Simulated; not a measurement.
```yaml
crystal:
  periodic: [false, false, false]
  atoms:
    - {symbol: C, position_ang: [-0.865149, -0.684528, 1.011143]}
    - {symbol: C, position_ang: [0.205396, 0.091895, 0.579843]}
    - {symbol: C, position_ang: [1.612314, -0.849958, 0.788666]}
    - {symbol: Al, position_ang: [0.311854, 1.080098, -1.052251]}
    - {symbol: N, position_ang: [-1.162017, 1.067323, -1.843913]}
    - {symbol: H, position_ang: [-1.198782, -1.431550, 0.172041]}
    - {symbol: H, position_ang: [-0.874766, -1.287862, 1.986070]}
    - {symbol: H, position_ang: [-1.914823, -0.019681, 0.899205]}
    - {symbol: H, position_ang: [0.418377, 0.721992, 1.578190]}
    - {symbol: H, position_ang: [1.523957, -1.680160, -0.061383]}
    - {symbol: H, position_ang: [2.344969, -0.335220, 0.534714]}
    - {symbol: H, position_ang: [1.564640, -1.199004, 1.621167]}
    - {symbol: H, position_ang: [1.472832, 1.907489, -1.524096]}
    - {symbol: H, position_ang: [-1.341717, 1.703102, -2.900482]}
    - {symbol: H, position_ang: [-1.913668, 0.609404, -1.715121]}
basis:
  gaussian: {orbitals: aug-cc-pVDZ}
total_charge: 1
magnetization: {spin_polarized: true, initial_magnetization: 1}
hamiltonian: {xc: {name: wB97M-V}}
accuracy: high
scf: {lower_state_search: off}
```

```sh
$ dft run in.yaml --threads 2 --pin off --events-out ev --progress --plain --max-ram 32768MiB --backend cpu
```

It prints (some lines left out):

```
Functional definition: wB97M-V
4124 factors; integrals over basis functions are off by at most 3.8e-9 eV
835 factors; integrals over basis functions are off by at most 2.6e-9 eV
mean field evaluation 1: about -11321.5215 eV, gradient 6.9e1 eV
mean field evaluation 2: about -11314.5775 eV, gradient 7.7e1 eV
mean field evaluation 4: about -11344.7145 eV, gradient 5.5e0 eV
mean field evaluation 8: about -11345.0426 eV, gradient 5.5e-1 eV
mean field evaluation 16: about -11345.0851 eV, gradient 1.4e-1 eV
mean field evaluation 32: about -11345.0931 eV, gradient 2.9e-3 eV
mean field -11345.09310892 eV, -416.9244817726 hartree, gradient 9.9e-8 eV, S^2 0.754535; 0 other end points of the search recorded, 0 dependent functions left out
reference -11345.09312992 eV, -416.9244825441 hartree; 24, 23 occupied and 185, 186 virtual orbitals, 4124 factors
Total energy: -11345.09312992 eV, -416.9244825441 hartree
Checks for a lower state left out: stability, starts, cluster_reference, orbital_swaps, neighbouring_geometries, increment
```

Run time 4.5 min (2 threads of an AMD EPYC 7R13 on a shared host); peak host memory 1.9 GiB.
